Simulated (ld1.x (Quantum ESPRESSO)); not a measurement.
## indium: excitation energies, all-electron against PAW

- Element: In (Z = 49)
- Generator: ld1.x (Quantum ESPRESSO) 7.5
- Type: PAW
- Functional: LDA (PZ)
- Relativity: scalar-relativistic
- Frozen core: [Ar] 3d10
- Valence charge: 21
- Reference configuration: 4s2 4p6 4d10 5s2 5p1
- Partial waves: 4s (bound): rcut 1.10, rcutus 1.45 bohr; 5s (bound): rcut 1.10, rcutus 1.45 bohr; 4p (bound): rcut 1.60, rcutus 1.75 bohr; 5p (bound): rcut 1.60, rcutus 1.75 bohr; 4d (bound): rcut 1.20, rcutus 1.40 bohr; 4d channel at 0.15 Ry: rcut 1.20, rcutus 1.40 bohr
- Local potential: all-electron potential smoothed inside 1.40 bohr (lloc = -1)
- Core correction: Bessel-smoothed model core, default radius (core density twice the valence density)
- Augmentation charge: PSQ, inside the norm-conserving radii

Energies are relative to the spin-unpolarised reference configuration 4s2 4p6 4d10 5s2 5p1; without spin polarisation the order of configurations can differ from experiment. Not all tests gave a result: test run stopped at test 6 of 9 (negative rho). The frozen-core shift is the all-electron ΔE with the core orbitals held at their reference shape minus the fully relaxed ΔE.

Its overlap operator is not positive definite in a basis up to 400 Ry (lowest eigenvalue p -0.78), so the file is unfit for use: the generalised eigenproblem breaks down once the basis is large enough, and its test numbers describe a broken file.

```json
{"valence configuration": "4s2 4p6 4d10 5s2 5p0", "charge": "+1", "ΔE all-electron (eV)": "5.595", "error AE − PS (meV)": "+10", "frozen-core shift (meV)": "+1.1"}
{"valence configuration": "4s2 4p6 4d10 5s1 5p0", "charge": "+2", "ΔE all-electron (eV)": "25.255", "error AE − PS (meV)": "+5.4", "frozen-core shift (meV)": "+4.0"}
{"valence configuration": "4s2 4p6 4d10 5s0 5p0", "charge": "+3", "ΔE all-electron (eV)": "53.995", "error AE − PS (meV)": "-1.0", "frozen-core shift (meV)": "+8.0"}
{"valence configuration": "4s1 4p6 4d10 5s2 5p1", "charge": "+1", "ΔE all-electron (eV)": "127.366", "error AE − PS (meV)": "-326", "frozen-core shift (meV)": "+34"}
{"valence configuration": "4s2 4p6 4d9 5s2 5p1", "charge": "+1", "ΔE all-electron (eV)": "25.223", "error AE − PS (meV)": "-52", "frozen-core shift (meV)": "-3.6"}
```

Levels in the configuration 4s1 4p6 4d10 5s2 5p1:

```tsv
level	all-electron (eV)	pseudo (eV)
4s	-135.789	-136.401
4p	-93.939	-94.396
4d	-33.277	-33.584
5s	-17.854	-17.830
5p	-10.443	-10.458
```

A variational frozen-core shift is positive and of second order in the change. This column holds negative values, so the frozen-core run of ld1.x carries numerical noise or an error of first order here, and the column gives no more than the rough size of the effect.

The ghost test of this file was not conclusive.

Run time: the run behind this took 3.5 s of wall time on one thread (processor not recorded).
